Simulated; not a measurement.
**Reading a saddle point**

A first-order saddle point of BH5O3, closed shell, PBE0-D4/def2-TZVP, with one imaginary mode of 1402i cm⁻¹:

```json
{"atom": "B1", "x (Å)": "-0.1982", "y (Å)": "-0.1021", "z (Å)": "0.0326"}
{"atom": "O2", "x (Å)": "1.2373", "y (Å)": "0.4933", "z (Å)": "-0.3004"}
{"atom": "O3", "x (Å)": "-0.4465", "y (Å)": "-1.3684", "z (Å)": "-0.4624"}
{"atom": "O4", "x (Å)": "-1.1617", "y (Å)": "0.8781", "z (Å)": "-0.1490"}
{"atom": "H5", "x (Å)": "0.9786", "y (Å)": "0.3165", "z (Å)": "0.8559"}
{"atom": "H6", "x (Å)": "0.1813", "y (Å)": "-0.1537", "z (Å)": "1.3950"}
{"atom": "H7", "x (Å)": "1.1171", "y (Å)": "1.4152", "z (Å)": "-0.5621"}
{"atom": "H8", "x (Å)": "0.2856", "y (Å)": "-1.9787", "z (Å)": "-0.3696"}
{"atom": "H9", "x (Å)": "-1.9934", "y (Å)": "0.4998", "z (Å)": "-0.4400"}
```

Program: an electronic-structure code. Basis: def2-TZVPP and def2-QZVPP. Cores are frozen in the correlated methods. Extrapolation: Hartree–Fock as exp(−7.88 √X), correlation as X^−2.97.

**Question.** Which contacts change along the imaginary mode, and what lies on either side? (A judgement: the text doesn't fix the answer.)

**Answer.** The calculation gives: The step is BH₃O₃ ([OH][B]([OH])[OH]) + H₂ → BH₃O₂ ([OH][BH][OH]) + H₂O, with the molecules in contact on both sides. Shortening one way: B1–H6, O2–H5; lengthening the same way: B1–O2, H5–H6.
```tsv
pair	one side (Å)	saddle (Å)	other side (Å)
B1–H6	3.81	1.42	1.20
O2–H5	2.72	1.20	0.96
B1–O2	1.37	1.59	3.84
H5–H6	0.75	1.07	4.06
```

**Question.** Which side is lower, and how far does the saddle lie above each? (To be estimated.)

**Answer.** The calculation gives: The side with B1–O2, H5–H6 short is lower by 20.33 kcal/mol; the saddle lies 57.57 kcal/mol above it and 37.24 kcal/mol above the other (CCSD(T) at an estimated basis limit (MP2 extrapolated from triple and quadruple zeta, plus CCSD(T) − MP2 in triple zeta); electronic energies).

No T1 diagnostic of these runs exceeds 0.013.

Labels in which every atom is bracketed show which atoms are joined, not bond orders.

For scale, one of the runs: CCSD(T)/def2-TZVPP, 194 basis functions (an equivalent command: `dft run in.yaml --threads 4`). The run took 43 s on 4 CPU threads (shared host), with 2.4 GiB of host memory at its peak.
